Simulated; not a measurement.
All-electron atom: Lu III in [Kr] 4d10 4f14 5s1 5p6 6s1 5f1 (not the ground configuration). Calculated with a radial shooting solver on a logarithmic mesh with Libxc functionals: non-relativistic Kohn-Sham, OLYP, spin-unpolarised, spherical densities, point nucleus; relativity is left out, which matters for an element this heavy.

Normalised radial functions P(r) = r R(r), r in bohr:

```
   r/bohr * 4p, o 6s, + 5f (the largest magnitude, 1.54, reaches the edge; | marks zero, & curves that meet)
0.0009701                             &
 0.001336                             &
  0.00184                             &
 0.002534                             &o
 0.003489                             &o
 0.004844                             +&
  0.00667                             +&
 0.009186                             +o*
  0.01265                             +o *
  0.01742                             +o   *
  0.02399                             &       *
  0.03304                            o+         *
   0.0455                            o+          *
  0.06266                           o +        *
  0.08629                            o+*
   0.1198                   *         +o
    0.165             *               |+ o
   0.2272                     *       |&
   0.3128                           o | +         *
   0.4308                         o   | +                        *
   0.5933                             o +                      *
    0.817                             |+   o       *
    1.125                            +|   *o
    1.549                           +o|*
    2.134                    o    +   *
    2.939                 o    +      *
    4.079                     &       *
    5.618                      +   o  *
    7.736                        +    &
    10.65                           + &
    14.67                             &
```

4p: eigenvalue -362.66 eV, 2 radial nodes at r = 0.0889, 0.262 bohr, <r> = 0.527 bohr, 90 % of the charge inside 0.765 bohr. 6s: eigenvalue -19.629 eV, 5 radial nodes at r = 0.0272, 0.102, 0.259, 0.596, 1.48 bohr, <r> = 3.06 bohr, 90 % of the charge inside 4.35 bohr. 5f: eigenvalue -6.267 eV, 1 radial node at r = 0.988 bohr, <r> = 5.15 bohr, 90 % of the charge inside 7.82 bohr.

Cost: the calculation behind this took 0.18 s (wall time) on one thread (processor not recorded).
